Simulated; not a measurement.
Reading a saddle point

A first-order saddle point of Si2AsNH10, singlet, PBE0-D4/def2-TZVP, with one imaginary mode of 154i cm⁻¹:

Si1  (-0.360, -0.910, 0.803)
N2  (1.141, 0.145, 1.126)
H3  (0.136, -2.140, 0.151)
H4  (-0.686, -1.249, 2.226)
Si5  (-2.017, 0.308, -0.280)
H6  (1.317, 0.415, 0.074)
As7  (0.893, 0.211, -2.052)
H8  (0.969, 0.960, 1.711)
H9  (1.935, -0.370, 1.500)
H10  (-3.264, 0.264, 0.546)
H11  (-1.601, 1.731, -0.371)
H12  (-2.306, -0.284, -1.604)
H13  (2.182, -0.606, -1.940)
H14  (1.661, 1.526, -1.890)
(Å)

Computed with an electronic-structure code (basis: def2-TZVPP and def2-QZVPP); correlated methods freeze the cores. Filled d shells of the heavier atoms are correlated. The def2 sets are not built for correlating such inner shells, so the correlated values are less sure here. Extrapolation: Hartree–Fock as exp(−7.88 √X), correlation as X^−2.97.

(1) Which contacts change along the imaginary mode, and what lies on either side? (Judge from chemistry; the calculation decides.)

(2) Which side is lower, and how far does the saddle lie above each? (An estimate is asked for; the value comes from the calculation.)

T1 diagnostic: at most 0.014.

Answers

(1) By the calculation: The step is Si₂NH₇ ([NH2][SiH2][SiH3]) + AsH₃ → Si₂AsH₇ ([SiH3][SiH2][AsH2]) + NH₃, with the molecules in contact on both sides. Shortening one way: Si1–As7, N2–H6; lengthening the same way: Si1–N2, H6–As7.
```
   pair  one side (Å)  saddle (Å)  other side (Å)
Si1–As7          4.20        3.31            2.37
  N2–H6          2.85        1.10            1.01
 Si1–N2          1.73        1.86            3.23
 H6–As7          1.52        2.18            4.10
```

(2) Computed: The side with Si1–As7, N2–H6 short is lower by 1.42 kcal/mol; the saddle lies 30.92 kcal/mol above it and 29.50 kcal/mol above the other (CCSD(T) at an estimated basis limit (MP2 extrapolated from triple and quadruple zeta, plus CCSD(T) − MP2 in triple zeta); electronic energies).

Labels in which every atom is bracketed show which atoms are joined, not bond orders.

For scale, one of the runs: CCSD(T)/def2-TZVPP, 303 basis functions, launched by `dft run in.yaml --threads 8 --pin off --events-out ev --progress --plain --max-ram 19148MiB`. Hardware: 8 CPU threads of an Arm Neoverse V1, shared host. Wall time 4.5 min; peak host memory 9.6 GiB.
